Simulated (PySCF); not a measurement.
Molecular orbitals of ThSe

r²SCAN at R = 2.507 Å; PySCF, spin-free X2C with a Gaussian nucleus, basis sets Th ANO-RCC-VDZP, Se ANO-RCC-VDZP. State: singlet, about 0.2 electrons in the 5f shell (Mulliken). Only the outer orbitals are listed, counted within each symmetry.

```json
{"orbital": "21σ", "occ.": "2", "ε (eV)": "-24.78", "on Th (%)": "94", "main shells (%)": "94 Th p"}
{"orbital": "12π", "occ.": "2", "ε (eV)": "-24.62", "on Th (%)": "100", "main shells (%)": "100 Th p"}
{"orbital": "12π", "occ.": "2", "ε (eV)": "-24.62", "on Th (%)": "100", "main shells (%)": "100 Th p"}
{"orbital": "22σ", "occ.": "2", "ε (eV)": "-16.13", "on Th (%)": "13", "main shells (%)": "87 Se s"}
{"orbital": "23σ", "occ.": "2", "ε (eV)": "-6.52", "on Th (%)": "30", "main shells (%)": "67 Se p, 18 Th d, 9 Th s"}
{"orbital": "13π", "occ.": "2", "ε (eV)": "-6.18", "on Th (%)": "28", "main shells (%)": "72 Se p, 23 Th d"}
{"orbital": "13π", "occ.": "2", "ε (eV)": "-6.18", "on Th (%)": "28", "main shells (%)": "72 Se p, 23 Th d"}
{"orbital": "24σ", "occ.": "2", "ε (eV)": "-4.41", "on Th (%)": "100", "main shells (%)": "74 Th s, 23 Th d"}
{"orbital": "6δ", "occ.": "0", "ε (eV)": "-3.36", "on Th (%)": "100", "main shells (%)": "99 Th d"}
{"orbital": "6δ", "occ.": "0", "ε (eV)": "-3.36", "on Th (%)": "100", "main shells (%)": "99 Th d"}
{"orbital": "14π", "occ.": "0", "ε (eV)": "-2.56", "on Th (%)": "88", "main shells (%)": "62 Th d, 19 Th p, 11 Se p"}
```

Task: Which are the highest filled and the lowest empty level, where do they sit, and how wide is the gap?

Result: Highest filled 24σ at -4.41 eV (in %: 74 Th s, 23 Th d); lowest empty 6δ at -3.36 eV (in %: 99 Th d); the gap at r²SCAN is 1.05 eV.

```json
{
  "bond order (Mayer)": "2.63",
  "⟨S²⟩": "0.000",
  "charge on Th (Mulliken, basis-dependent)": "0.17",
  "charge on Th (Löwdin, basis-dependent)": "-0.22",
  "dipole moment (positive dipole means Th(−)Se(+))": "-4.61 D"
}
```

Spin–orbit coupling is left out, which matters for elements this heavy, above all for dissociation energies.
